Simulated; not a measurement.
Reactions of BrFGaHO (`[OH][Ga]([F])[Br]`).

Computed with an electronic-structure code on PBE0-D4/def2-TZVP structures; ΔE is electronic, products minus reactants. CCSD(T)/CBS is the MP2 limit (def2-TZVPP, def2-QZVPP) plus CCSD(T) − MP2 in def2-TZVPP, frozen cores. This one scheme is used for every species. Functionals use def2-TZVPP. B3LYP here is the variant with VWN-RPA as its local correlation; programs differ in this. def2 core potentials past Kr. For Br, Ga, Ge, In, Sn, W outer-core shells are correlated without core-valence functions, which leaves a few kJ/mol of doubt a bond. Scalar relativity is left out up to krypton. Each species was taken in one conformer, which may not be the lowest.

```json
{"reaction": "`[OH][Ga]([F])[Br]` + `[NH2][Sn][SH]` → `[OH][Ga]([F])[SH]` + `[NH2][Sn][Br]`", "CCSD(T)/CBS(def2) (eV)": "-0.26"}
{"reaction": "`[OH][Ga]([F])[Br]` + `C[N](C)[GeH]` → `C[N](C)[Ga]([OH])[F]` + `[GeH][Br]`", "CCSD(T)/CBS(def2) (eV)": "?"}
{"reaction": "`[OH][Ga]([F])[Br]` + `O[CH2][SnH2][Cl]` → `O[CH2][Ga]([OH])[F]` + `[Cl][SnH2][Br]`", "CCSD(T)/CBS(def2) (eV)": "0.05"}
{"reaction": "`[OH][Ga]([F])[Br]` + `C[N](C)[W](=[O])(=[O])[F]` → `C[N](C)[Ga]([F])[Br]` + `[O]=[W](=[O])([OH])[F]`", "CCSD(T)/CBS(def2) (eV)": "0.09"}
{"reaction": "`[OH][Ga]([F])[Br]` + `[Br][InH][Br]` → `[OH][GaH][Br]` + `[F][In]([Br])[Br]`", "CCSD(T)/CBS(def2) (eV)": "0.24"}
{"reaction": "`[OH][Ga]([F])[Br]` + `Br[SiH]1BC1` → `[F][Ga]([Br])[Br]` + `O[SiH]1BC1`", "CCSD(T)/CBS(def2) (eV)": "-0.47"}
{"reaction": "`[OH][Ga]([F])[Br]` + H₂ → `[OH][GaH][F]` + HBr", "CCSD(T)/CBS(def2) (eV)": "?"}
{"reaction": "`[OH][Ga]([F])[Br]` + `C[O][Ge][F]` → `[F][Ga]([F])[Br]` + `C[O][Ge][OH]`", "CCSD(T)/CBS(def2) (eV)": "?"}
{"reaction": "`[OH][Ga]([F])[Br]` + `FCOBO[SiH3]` → `[OH][Ga]([Br])[O][SiH3]` + `FBOCF`", "CCSD(T)/CBS(def2) (eV)": "-0.04"}
{"reaction": "`[OH][Ga]([F])[Br]` + `B[Si](F)(F)F` → `[BH2][Ga]([OH])[F]` + `F[Si](F)(F)Br`", "CCSD(T)/CBS(def2) (eV)": "0.04"}
```

Task: Fill in the missing values. (Best estimate.)

Result: the program gave: `[OH][Ga]([F])[Br]` + `C[N](C)[GeH]` → `C[N](C)[Ga]([OH])[F]` + `[GeH][Br]`: +0.42 eV; `[OH][Ga]([F])[Br]` + H₂ → `[OH][GaH][F]` + HBr: +1.01 eV; `[OH][Ga]([F])[Br]` + `C[O][Ge][F]` → `[F][Ga]([F])[Br]` + `C[O][Ge][OH]`: +0.19 eV.

Largest T1 diagnostic: 0.023, for `[O]=[W](=[O])([OH])[F]`.

Wall times of runs on species here (2 to 13 atoms): PBE0-D4/def2-TZVPP single point (31 runs), 0.05 to 8.5 s each on 2 to 4 threads, plus one NVIDIA H100 GPU for 3 of the runs; MP2/def2-QZVPP single point (26 runs), 3.9 to 49 s each on 2 to 4 threads, plus one NVIDIA H100 GPU for 4 of the runs; PBE0-D4/def2-TZVP relaxation (31 runs), 0.15 to 85 s each on 2 to 4 threads, plus one NVIDIA H100 GPU for 4 of the runs; PBE0-D4/def2-TZVP vibrational analysis (26 runs), 0.15 s to 4.9 min each on 2 to 4 threads, plus one NVIDIA H100 GPU for 3 of the runs. They ran on various AMD EPYC and Arm Neoverse processors (where recorded). Some hosts and some GPUs were shared with other jobs. The program was a development build.
